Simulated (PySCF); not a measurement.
A GIAO shielding run with PySCF 2.14 (density fitting, non-relativistic, gas phase) on `N#C[SiH2]CCN[SiH2]O`, C3H10N2OSi2:

```
$ OMP_NUM_THREADS=1 python probes_run.py task.json out

{"job": {"kind": "nmr", "xc": "PBE0", "basis": "pcSseg-1"}, "charge": 0, "multiplicity": 1}
N     -0.874667     1.255574     2.587804
C     -1.277593     0.541082     1.788156
Si    -1.947021    -0.633383     0.500253
C     -1.516806     0.042560    -1.226926
C     -0.094319     0.594496    -1.216023
N      0.761076    -0.281845    -0.448652
Si     2.232121     0.258974     0.286816
O      2.798454    -0.951544     1.209037
H     -1.374033    -1.951258     0.785509
H     -3.404479    -0.644611     0.690276
H     -1.592110    -0.766791    -1.956289
H     -2.215071     0.816694    -1.545816
H     -0.081410     1.569014    -0.723402
H      0.277049     0.736784    -2.242171
H      0.794322    -1.202765    -0.866394
H      1.863603     1.446671     1.047993
H      3.359836     0.458654    -0.621218
H      2.282289    -1.281989     1.939390
```

Hardware: 1 thread of an Arm Neoverse V2, shared host. The job also computes population analyses, field gradients.

Q: How large is the calculation?

A: 78 electrons, 200 basis functions and 1076 auxiliary functions.

Q: How long does it take, and how much memory does it need?

A: 44 s of wall time, with 14 SCF cycles and 5 response iterations; peak memory 0.9 GiB. Times on a shared host scatter by some tens of per cent.
